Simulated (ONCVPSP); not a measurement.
**Scattering properties, ONCV potential for Ru**

ONCVPSP 4.0.1 input, shortened (lines: element, Z, core and valence counts, functional; n l f; lmax; l rc ep ncon nbas qcut; lloc lpopt rc5 dvloc0; l nproj debl; icmod fcfact rcfact), PW91, scalar-relativistic:

```
  Ru 44.00    6    5  -109134      upf
    1    0    2.00
    2    0    2.00
    2    1    6.00
    3    0    2.00
    3    1    6.00
    3    2   10.00
    4    0    2.00
    4    1    6.00
    4    2    7.00
    5    0    0.75
    5    1    0.25
    2
    0    1.35    0.00    4    8    7.10
    1    1.50    0.00    4    8    9.80
    2    1.35    0.00    3    8    6.80
    4    5    1.15    1.00
    0    3    3.00
    1    2    1.70
    2    1    1.10
    1    0.20    0.00
```

The phase is arctan(r·R′/R) of the radial function R(r), unwrapped; energies in Ha, scanned from -4 to 5 Ha. A pole is an energy at which the radial function vanishes at the test radius. The pseudo phase is shifted by a multiple of π to meet the all-electron one at the reference energy, and phase errors are pseudo minus all-electron; the curves can meet again beyond the range given. Levels narrower than the energy grid can be missing from the lists of poles.

```
channel  radius (bohr)  reference energy (Ha)  poles, all-electron  poles, pseudo  unbroken range about the reference energy with phases within 0.05 rad  phase error 1 Ha above the reference energy (rad)
      s           1.37                  -0.17                -1.33          -1.33                                                        the whole range                                             +0.000
      p           1.52                  -0.04                -0.60          -0.60                                                        the whole range                                             -0.000
      d           1.37                  -0.21                 2.59           2.56                                                        the whole range                                             -0.001
```

Phases in the s channel:

```csv
E (Ha),all-electron,pseudo
-3.98,-0.178,-0.178
-3.74,-0.537,-0.537
-3.50,-0.826,-0.826
-3.26,-1.032,-1.032
-3.02,-1.177,-1.177
-2.78,-1.280,-1.280
-2.54,-1.358,-1.358
-2.30,-1.418,-1.418
-2.06,-1.466,-1.466
-1.82,-1.506,-1.506
-1.58,-1.540,-1.540
-1.34,-1.570,-1.570
-1.10,-1.597,-1.597
-0.86,-1.621,-1.621
-0.62,-1.644,-1.644
-0.38,-1.665,-1.665
-0.14,-1.687,-1.687
0.10,-1.707,-1.707
0.34,-1.728,-1.728
0.58,-1.750,-1.750
0.82,-1.773,-1.773
1.06,-1.797,-1.797
1.30,-1.823,-1.823
1.54,-1.851,-1.851
1.78,-1.883,-1.883
2.02,-1.919,-1.919
2.26,-1.962,-1.962
2.50,-2.011,-2.011
2.74,-2.071,-2.071
2.98,-2.145,-2.145
3.22,-2.238,-2.238
3.46,-2.358,-2.358
3.70,-2.512,-2.512
3.94,-2.709,-2.709
4.18,-2.950,-2.950
4.42,-3.217,-3.217
4.66,-3.476,-3.476
4.90,-3.700,-3.699
```

Time and hardware: the ONCVPSP run behind this took 3.8 s (wall time) on one thread (processor not recorded).
